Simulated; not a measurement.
# Redistribution: C2H5I + C3H7I → C2H4I2 + C3H8

Species: C2H5I (iodoethane) `CCI`, singlet; C3H7I (2-iodopropane) `CC(C)I`, singlet; C2H4I2 (1,2-diiodoethane) `ICCI`, singlet; C3H8 (propane) `CCC`, singlet. The partners trade H for I; both sit on C, so the bond types are kept.

Shapes, held fixed at every level: PBE0-D4/def2-TZVP. Flexible molecules stand in one conformer, not always the lowest. Programs: an electronic-structure code. The zero-point and thermal change to 298 K, harmonic and unscaled (PBE0-D4/def2-TZVP), is +1.0 kJ/mol.

**What was measured.** Tabulated heats of formation (Active Thermochemical Tables, CRC Handbook of Chemistry and Physics): C2H5I -7.1 (ATcT); C3H7I -40.3 (CRC); C2H4I2 +73.1 (ATcT); C3H8 -104.4 (ATcT) kJ/mol, which give ΔH(298 K) = +16.1 kJ/mol.

```json
{"level": "HF/def2-SVP", "kind": "Hartree–Fock", "ΔH (kJ/mol)": "+7.7", "computed − measured": "-8.4"}
{"level": "SPW92/def2-TZVPP", "kind": "LDA", "ΔH (kJ/mol)": "+9.8", "computed − measured": "-6.3"}
{"level": "B3LYP-D4/def2-TZVPP", "kind": "global hybrid", "ΔH (kJ/mol)": "+6.2", "computed − measured": "-9.9"}
{"level": "PBE0-D4/def2-TZVPP", "kind": "global hybrid", "ΔH (kJ/mol)": "+7.1", "computed − measured": "-9.0"}
{"level": "r2SCAN0-D4/def2-TZVPP", "kind": "global hybrid", "ΔH (kJ/mol)": "+8.4", "computed − measured": "-7.7"}
{"level": "wB97M-V/def2-TZVPP", "kind": "range-separated hybrid", "ΔH (kJ/mol)": "+9.3", "computed − measured": "-6.8"}
{"level": "CCSD/def2-TZVPP", "kind": "coupled cluster or CI", "ΔH (kJ/mol)": "+8.0", "computed − measured": "-8.1"}
{"level": "CCSD(T)/def2-TZVPP", "kind": "coupled cluster or CI", "ΔH (kJ/mol)": "+8.6", "computed − measured": "-7.5"}
```

Nearest: SPW92/def2-TZVPP (-6.3); farthest: B3LYP-D4/def2-TZVPP (-9.9). 8 of 8 levels lie within 10 kJ/mol. The heats of C3H7I come from older tables and can be uncertain by 10 kJ/mol or more. For atoms past krypton def2 sets carry core potentials with scalar relativity. Outer-core shells of I are correlated in most correlated rows, in sets that cover them unevenly.

Run times: 32 timed runs behind this (inputs of 8 to 11 atoms) took 0.7 s to 2.6 min of wall time each (median 3.6 s), on 2 to 4 threads of Arm Neoverse V2 or Intel Xeon 6975P-C (where recorded). Among them: PBE0-D4/def2-TZVPP single point (4 runs), 1.5 to 2.3 s each; B3LYP-D4/def2-TZVPP single point (4 runs), 1.9 to 3.8 s each; wB97M-V/def2-TZVPP single point (4 runs), 6 to 11 s each; PBE0-D4/def2-TZVP vibrational analysis (4 runs), 33 s to 2 min each. The times give a sense of scale, and aren't a controlled comparison. Some hosts were shared, so the times are rough. The program was a development build.
